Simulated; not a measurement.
Sn3+, configuration [Kr] 4d10 5s1.

Calculated with a radial shooting solver on a logarithmic mesh with Libxc functionals: Dirac Kohn-Sham, LDA (Slater exchange, Perdew-Wang correlation), spin-unpolarised, spherical densities, point nucleus.

Energy parts (eV):
part                       energy
total                 -167941.104
kinetic                176797.387
electron-nucleus      -406426.994
Hartree                 66015.329
exchange-correlation    -4326.827

Orbitals (lengths in bohr, moments of r in powers of bohr; <r^-3> diverges for s and p1/2; r(90%) holds 90 % of the orbital's charge):
1s1/2: occ. 2; eigenvalue (eV) -28991.24; r(90%) 0.0522; <1/r> 53.04; <r> 0.02908
2s1/2: occ. 2; eigenvalue (eV) -4401.579; r(90%) 0.194; <1/r> 12.30; <r> 0.1252
2p1/2: occ. 2; eigenvalue (eV) -4115.680; r(90%) 0.174; <1/r> 12.29; <r> 0.1058
2p3/2: occ. 4; eigenvalue (eV) -3885.363; <r^-3> 4297; r(90%) 0.181; <1/r> 11.44; <r> 0.1112
3s1/2: occ. 2; eigenvalue (eV) -872.9532; r(90%) 0.500; <1/r> 4.344; <r> 0.3396
3p1/2: occ. 2; eigenvalue (eV) -756.6360; r(90%) 0.497; <1/r> 4.256; <r> 0.3303
3p3/2: occ. 4; eigenvalue (eV) -714.5862; <r^-3> 799.4; r(90%) 0.513; <1/r> 4.049; <r> 0.3415
3d3/2: occ. 4; eigenvalue (eV) -508.1979; <r^-3> 125.7; r(90%) 0.494; <1/r> 3.897; <r> 0.3127
3d5/2: occ. 6; eigenvalue (eV) -499.5083; <r^-3> 117.3; r(90%) 0.498; <1/r> 3.844; <r> 0.3163
4s1/2: occ. 2; eigenvalue (eV) -163.2383; r(90%) 1.19; <1/r> 1.711; <r> 0.8180
4p1/2: occ. 2; eigenvalue (eV) -124.4612; r(90%) 1.27; <1/r> 1.595; <r> 0.8642
4p3/2: occ. 4; eigenvalue (eV) -116.7932; <r^-3> 145.7; r(90%) 1.32; <1/r> 1.527; <r> 0.8942
4d3/2: occ. 4; eigenvalue (eV) -55.9072; <r^-3> 15.89; r(90%) 1.66; <1/r> 1.242; <r> 1.075
4d5/2: occ. 6; eigenvalue (eV) -54.8361; <r^-3> 14.66; r(90%) 1.68; <1/r> 1.225; <r> 1.088
5s1/2: occ. 1; eigenvalue (eV) -36.4467; r(90%) 3.03; <1/r> 0.6161; <r> 2.107

The highest occupied level is 5s1/2 at -36.447 eV. Summed over all electrons, <r^2> = 28.06 bohr^2, which gives a Langevin (diamagnetic) susceptibility term of -22.2 x 10^-6 cm^3/mol. For comparison, the ionisation energy in NIST's Atomic Spectra Database is 40.74 eV (measured). In exact Kohn-Sham theory the highest level is minus the ionisation energy, but local and semilocal functionals leave it too shallow, through self-interaction and a potential that decays too fast; potentials with the right tail come closer.

Beside tabulated values, note that spin-unpolarised runs miss the spin-polarisation part of the exchange energy of open shells.

The run behind this took 0.16 s of wall time on one thread (processor not recorded).
